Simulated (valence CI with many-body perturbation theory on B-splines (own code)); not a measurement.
## Sg25+: calculated level list

Calculated by configuration interaction combined with many-body perturbation theory (CI+MBPT): three valence electrons over a frozen Dirac-Fock core [Xe] 4f14 5d10, radial functions for each j: 7 s, 7 p, 7 d, 7 f, 4 g, 2 h, with the one-electron correlation potential Σ1 (screened to all orders), the two-electron term Σ2, the three-electron term Σ3, Breit, model QED; selected single and double excitations, second order for the rest, scaled by the run's own slope (own B-spline code, finite nucleus).

No measured levels were compared; by estimate terms of the open shell hold to a few per cent of their energy, and close levels can change places; configurations with another count of f electrons can be misplaced by thousands of cm⁻¹. Excitations out of the core, of the other parity, are not computed and may begin above about 138 eV (a cautious bound); beyond it only levels of the ground parity were kept, without lifetimes. The start configuration was taken from a lighter ion of the sequence.

Levels 91 to 135 of 196, with energies above the lowest level, (5f5/2 6s^2) J=5/2. "Leading %" is the weight of the configuration and term that name the level; weights of strongly mixed levels are sums over their largest components and can fall short. In the jj column 3d3/2^4 stands for four electrons in 3d with j = 3/2. Lifetimes count E1, E2, E3, M1 and M2 decay at the calculated energies, and are blank where another channel may lead or the interval is too uncertain; long ones can be off by a factor of two.

```tsv
No.	Configuration	Term	J	E (cm⁻¹)	Leading %	Lifetime	Second component	Leading jj
91	5f2 6p	4P°	1/2	420590	46	76.9 ps	29 % 5f2 6p 4D°	5f5/2 5f7/2 6p1/2 (100 %)
92	5f2 6p	2F°	5/2	422490	28	72.0 ps	18 % 5f2 6p 4D°	5f5/2 5f7/2 6p1/2 (95 %)
93	5f2 6p	4D°	3/2	434970	39	70.5 ps	27 % 5f2 6p 2P°	5f5/2 5f7/2 6p1/2 (98 %)
94	5f2 6p	2F°	7/2	445510	33	72.4 ps	32 % 5f2 6p 4D°	5f7/2^2 6p1/2 (100 %)
95	5f2 6p	2H°	11/2	446990	42	72.6 ps	26 % 5f2 6p 2I°	5f7/2^2 6p1/2 (77 %)
96	5f2 6p	2G°	9/2	451300	34	72.8 ps	29 % 5f2 6p 2H°	5f7/2^2 6p1/2 (99 %)
97	5f2 6p	2I°	13/2	452900	36	72.6 ps	31 % 5f2 6p 2K°	5f7/2^2 6p1/2 (88 %)
98	5f2 6p	2P°	3/2	468200	30	71.9 ps	21 % 5f2 6p 2D°	5f7/2^2 6p1/2 (97 %)
99	5f2 6p	2F°	5/2	471240	37	72.7 ps	30 % 5f2 6p 2D°	5f7/2^2 6p1/2 (97 %)
100	5f2 6p	2P°	1/2	515410	82	71.3 ps	12 % 5f2 6p 4D°	5f7/2^2 6p1/2 (93 %)
101	6s 6p2	4P	1/2	650740	52	88.8 ps	30 % 6s 6p2 2S	6s 6p1/2^2 (99 %)
102	5f 6p2	2F°	5/2	682630	40	30.1 ps	31 % 5f 6p2 4G°	5f5/2 6p1/2^2 (99 %)
103	5f 6p2	2F°	7/2	734210	35	29.5 ps	17 % 5f 6p2 4D°	5f7/2 6p1/2^2 (99 %)
104	5f 6s 6p	4F	7/2	752420	41	509 ps	26 % 5f 6s 6p 4G	5f5/2 6s 6p3/2 (99 %)
105	5f 6s 6p	4F	5/2	754030	48	125 ps	22 % 5f 6s 6p 4D	5f5/2 6s 6p3/2 (100 %)
106	5f 6s 6p	4D	3/2	760590	61	209 ps	32 % 5f 6s 6p 4F	5f5/2 6s 6p3/2 (100 %)
107	6s2 6p	2P°	3/2	762630	97	456 ps		6s^2 6p3/2 (97 %)
108	5f 6s 6p	4G	9/2	765670	50	26.7 ns	33 % 5f 6s 6p 2G	5f5/2 6s 6p3/2 (91 %)
109	5f 6s 6p	4D	1/2	766330	100	66.8 ns		5f5/2 6s 6p3/2 (100 %)
110	5f2 6p	4H°	7/2	782120	36	5.99 ps	21 % 5f2 6p 2G°	5f5/2^2 6p3/2 (99 %)
111	5f2 6p	4H°	9/2	784450	32	6.11 ps	29 % 5f2 6p 2H°	5f5/2^2 6p3/2 (96 %)
112	5f 6s 6p	2F	5/2	789350	64	4.54 ps	21 % 5f 6s 6p 4D	5f5/2 6s 6p3/2 (88 %)
113	5f2 6p	4G°	5/2	795210	73	5.74 ps	19 % 5f2 6p 2F°	5f5/2^2 6p3/2 (99 %)
114	5f2 6p	2I°	11/2	795570	34	6.27 ps	32 % 5f2 6p 4I°	5f5/2^2 6p3/2 (95 %)
115	5f2 6p	4D°	1/2	797660	69	5.83 ps	26 % 5f2 6p 2P°	5f5/2^2 6p3/2 (97 %)
116	5f2 6p	4F°	3/2	798270	32	5.98 ps	26 % 5f2 6p 4D°	5f5/2^2 6p3/2 (95 %)
117	5f 6s 6p	2G	7/2	800480	58	4.89 ps	26 % 5f 6s 6p 2F	5f5/2 6s 6p3/2 (82 %)
118	5f 6s 6p	4G	11/2	802130	100	83.8 ns		5f7/2 6s 6p3/2 (100 %)
119	5f 6s 6p	4D	7/2	803650	29	21.9 ps	21 % 5f 6s 6p 2G	5f7/2 6s 6p3/2 (82 %)
120	5f 6s 6p	4F	9/2	804020	49	247 ps	48 % 5f 6s 6p 2G	5f7/2 6s 6p3/2 (91 %)
121	5f 6s 6p	2D	3/2	805000	65	4.33 ps	19 % 5f 6s 6p 4D	5f5/2 6s 6p3/2 (89 %)
122	5f2 6p	4G°	7/2	808210	28	6.10 ps	23 % 5f2 6p 2G°	5f5/2^2 6p3/2 (93 %)
123	5f2 6p	4F°	5/2	809940	38	5.96 ps	13 % 5f2 6p 2D°	5f5/2^2 6p3/2 (88 %)
124	5f 6s 6p	2F	5/2	814690	42	31.9 ps	39 % 5f 6s 6p 2D	5f7/2 6s 6p3/2 (89 %)
125	5f2 6p	4G°	9/2	826100	41	6.07 ps	30 % 5f2 6p 2H°	5f5/2 5f7/2 6p3/2 (99 %)
126	5f2 6p	4H°	11/2	827180	38	6.17 ps	29 % 5f2 6p 2H°	5f5/2 5f7/2 6p3/2 (97 %)
127	5f 6s 6p	2D	3/2	828560	90	36.1 ps	9 % 5f 6s 6p 4D	5f7/2 6s 6p3/2 (90 %)
128	5f2 6p	4I°	13/2	832970	68	6.21 ps	15 % 5f2 6p 2I°	5f5/2 5f7/2 6p3/2 (96 %)
129	5f2 6p	4D°	3/2	836000	58	5.96 ps	35 % 5f2 6p 2D°	5f5/2 5f7/2 6p3/2 (89 %)
130	5f2 6p	4G°	7/2	836570	39	5.94 ps	25 % 5f2 6p 4F°	5f5/2 5f7/2 6p3/2 (99 %)
131	5f2 6p	4G°	11/2	838260	39	6.19 ps	27 % 5f2 6p 2I°	5f5/2 5f7/2 6p3/2 (92 %)
132	5f2 6p	2G°	7/2	838460	32	6.05 ps	30 % 5f2 6p 2F°	5f5/2 5f7/2 6p3/2 (96 %)
133	5f 6s 6p	2F	7/2	838740	65	4.05 ps	15 % 5f 6s 6p 2G	5f7/2 6s 6p3/2 (98 %)
134	5f2 6p	2F°	5/2	840370	36	5.92 ps	30 % 5f2 6p 4D°	5f5/2 5f7/2 6p3/2 (99 %)
135	5f2 6p	4F°	9/2	840610	27	6.02 ps	23 % 5f2 6p 2G°	5f5/2 5f7/2 6p3/2 (98 %)
```

Where two levels of one J and parity lie close, their mixing, g and order are uncertain.

Run time: the calculation behind this took 5.2 min of wall time on one thread of Intel Xeon at 2.3 GHz. The host was shared with other jobs.
